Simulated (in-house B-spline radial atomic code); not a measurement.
Configurations of Am8+, with energies counted from [Xe] 4f14 5d10 5f3 6s2 6p4. Level of theory: Dirac-Hartree-Fock, average of configuration, Fermi nucleus of rms radius 5.9048 fm; calculated with an all-electron radial atomic-structure program (B-spline basis). Energies include first-order Breit, QED and recoil terms.

Occupations are held fixed; configurations that lie above the ionisation limit could autoionise.

```json
{"configuration": "[Xe] 4f14 5d10 5f2 6s2 6p4 7d1", "E - E(ref) (eV)": "65.313", "highest orbital": "7d5/2", "its <r> (bohr)": "3.336"}
{"configuration": "[Xe] 4f14 5d10 5f2 6s2 6p4 9s1", "E - E(ref) (eV)": "84.551", "highest orbital": "9s1/2", "its <r> (bohr)": "5.653"}
{"configuration": "[Xe] 4f14 5d10 5f3 6s2 6p3 6g1", "E - E(ref) (eV)": "94.242", "highest orbital": "6g7/2", "its <r> (bohr)": "4.28"}
{"configuration": "[Xe] 4f14 5d10 5f2 6s2 6p4 10d1", "E - E(ref) (eV)": "98.573", "highest orbital": "10d5/2", "its <r> (bohr)": "9.558"}
{"configuration": "[Xe] 4f14 5d10 5f2 6s2 6p4 9g1", "E - E(ref) (eV)": "102.73", "highest orbital": "9g7/2", "its <r> (bohr)": "11.34"}
{"configuration": "[Xe] 4f14 5d9 5f4 6s2 6p4", "E - E(ref) (eV)": "120.33", "highest orbital": "5f7/2", "its <r> (bohr)": "1.058"}
{"configuration": "[Xe] 4f14 5d9 5f3 6s2 6p4 9s1", "E - E(ref) (eV)": "205.94", "highest orbital": "9s1/2", "its <r> (bohr)": "5.644"}
{"configuration": "[Xe] 4f14 5d9 5f3 6s2 6p4 9g1", "E - E(ref) (eV)": "224.13", "highest orbital": "9g7/2", "its <r> (bohr)": "11.3"}
```

Order these further configurations by energy, lowest first.
A. [Xe] 4f14 5d10 5f2 6s2 6p4 8s1
B. [Xe] 4f14 5d10 5f2 6s2 6p4 7g1
C. [Xe] 4f14 5d10 5f2 6s2 6p5
D. [Xe] 4f14 5d10 5f2 6s2 6p4 8d1
E. [Xe] 4f14 5d10 5f3 6s2 6p3 6d1

C (-11.65 eV), E (37.947 eV), A (69.12 eV), D (82.651 eV), B (92.962 eV).

How far above the reference does [Xe] 4f14 5d10 5f3 6s2 6p3 9d1 lie?

102.38 eV; its least bound orbital is 9d5/2 with <r> = 7.183 bohr.

How far above the reference does [Xe] 4f14 5d9 5f3 6s2 6p4 8g1 lie?

220.13 eV; its least bound orbital is 8g7/2 with <r> = 8.59 bohr.

How far above the reference does [Xe] 4f14 5d10 5f2 6s2 6p4 9d1 lie?

92.444 eV; its least bound orbital is 9d5/2 with <r> = 7.154 bohr.

Is the reference the lowest configuration at this level of theory?

No: [Xe] 4f14 5d10 5f2 6s2 6p5 lies 11.65 eV lower. Averages of configurations without correlation can order differently from the measured ground levels.

Cost: 17 timed runs behind this took 1.1 to 2 s of wall time each (median 1.3 s), on one thread (processor not recorded).
